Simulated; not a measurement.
Reactions of C$_{3}$H$_{9}$Cl$_{2}$GaSi, SMILES `C[Si](C)(C)[Ga]([Cl])[Cl]`.

Gas-phase electronic energies from the program, PBE0-D4/def2-TZVP geometries. CBS: MP2 limit from def2 TZ/QZ plus the TZ coupled-cluster correction, frozen cores. This one scheme is used for every species. Functionals use def2-TZVPP. For Ga outer-core shells are correlated without core-valence functions, which leaves a few kJ/mol of doubt a bond. Scalar relativity is left out up to krypton. Each species was taken in one conformer, which may not be the lowest.

```
                                                                                  reaction  CCSD(T)/CBS(def2) (kcal/mol)
                         `C[Si](C)(C)[Ga]([Cl])[Cl]` + H₂ → `C[SiH](C)C` + `[Cl][GaH][Cl]`                             ?
   `C[Si](C)(C)[Ga]([Cl])[Cl]` + `[Cl][GaH2]` → `[Cl][Ga]([Cl])[Cl]` + `C[Si](C)(C)[GaH2]`                          14.0
                 `C[Si](C)(C)[Ga]([Cl])[Cl]` + CH₃OH → `C[O][Ga]([Cl])[Cl]` + `C[SiH](C)C`                          -3.1
                  `C[Si](C)(C)[Ga]([Cl])[Cl]` + `OBF` → `C[Si](C)(C)OBF` + `[Cl][GaH][Cl]`                         -17.6
         `C[Si](C)(C)[Ga]([Cl])[Cl]` + `C[SiH3]` → `[SiH3][Ga]([Cl])[Cl]` + `C[Si](C)(C)C`                             ?
`C[Si](C)(C)[Ga]([Cl])[Cl]` + `O=C/C=C\O` → `[Cl][Ga-]1([Cl])[O]C=CC=[O+]1` + `C[SiH](C)C`                             ?
             `C[Si](C)(C)[Ga]([Cl])[Cl]` + `CC#N` → `N#[C][Ga]([Cl])[Cl]` + `C[Si](C)(C)C`                           0.3
              `C[Si](C)(C)[Ga]([Cl])[Cl]` + `CNC` → `C[N](C)[Ga]([Cl])[Cl]` + `C[SiH](C)C`                          -3.2
               `C[Si](C)(C)[Ga]([Cl])[Cl]` + CH₃NH₂ → `C[NH][Ga]([Cl])[Cl]` + `C[SiH](C)C`                          -2.6
```

Fill in the missing values. (Best estimate.)

The calculation gave: `C[Si](C)(C)[Ga]([Cl])[Cl]` + H₂ → `C[SiH](C)C` + `[Cl][GaH][Cl]`: +4.2 kcal/mol; `C[Si](C)(C)[Ga]([Cl])[Cl]` + `C[SiH3]` → `[SiH3][Ga]([Cl])[Cl]` + `C[Si](C)(C)C`: +0.7 kcal/mol; `C[Si](C)(C)[Ga]([Cl])[Cl]` + `O=C/C=C\O` → `[Cl][Ga-]1([Cl])[O]C=CC=[O+]1` + `C[SiH](C)C`: -29.6 kcal/mol.

Largest T1 diagnostic: 0.018, for `O=C/C=C\O`.

Wall-clock times of runs on species here (2 to 17 atoms): PBE0-D4/def2-TZVPP single point (22 runs), 0.05 to 7 s each on 2 to 4 threads, plus one NVIDIA H100 GPU for 5 of the runs; PBE0-D4/def2-TZVP vibrational analysis (19 runs), 0.15 s to 4.1 min each on 2 to 4 threads, plus one NVIDIA H100 GPU for 3 of the runs. They ran on various AMD EPYC, Arm Neoverse and Intel Xeon processors (where recorded). Some hosts and some GPUs were shared with other jobs. The program was a development build.
